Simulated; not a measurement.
Strength of the O–Si bond: C2H8O2Si → CH5OSi + CH3O

Species: C2H8O2Si `CO[SiH2]OC`, singlet; CH5OSi `CO[SiH2]`, doublet; CH3O `C[O]`, doublet. 

Shapes, held fixed at every level: PBE0-D4/def2-TZVP. Flexible molecules stand in one conformer, not always the lowest. Programs: an electronic-structure code. The zero-point and thermal change to 298 K, harmonic and unscaled (PBE0-D4/def2-TZVP), is -19.7 kJ/mol.

```tsv
level	kind	ΔH(298 K) (kJ/mol)	less CCSD(T)/CBS estimate
HF/def2-SVP	Hartree–Fock	+357.7	-146.6
HF/def2-TZVPP	Hartree–Fock	+366.4	-137.9
r2SCAN-D4/def2-TZVPP	meta-GGA	+457.2	-47.1
B3LYP-D4/def2-TZVPP	global hybrid	+464.7	-39.6
wB97M-V/def2-TZVPP	range-separated hybrid	+492.6	-11.7
CCSD(T)/def2-SVP	coupled cluster or CI	+463.0	-41.3
CCSD(T)/CBS estimate	coupled cluster or CI	+504.3	0.0
```

The highest level, CCSD(T)/CBS estimate, gives ΔH(298 K) = +504.3 kJ/mol; the levels span +357.7 to +504.3. The column of differences is taken from that level and isn't an error. Hartree–Fock misses the correlation of the pair that is broken and comes out low. No measured value is set beside it here. Open shells run unrestricted unless RO is named. The CBS estimate extrapolates MP2 from def2-TZVPP and def2-QZVPP and adds CCSD(T) − MP2 in the triple-zeta set, cores frozen.

Timing: 18 of the runs behind this (inputs of 5 to 13 atoms) needed 1.2 s to 3.4 min of wall time each (median 8 s), on 2 to 4 threads of Intel Xeon Platinum 8259CL (where recorded). Some hosts were shared, so the times are rough. The program was a development build.
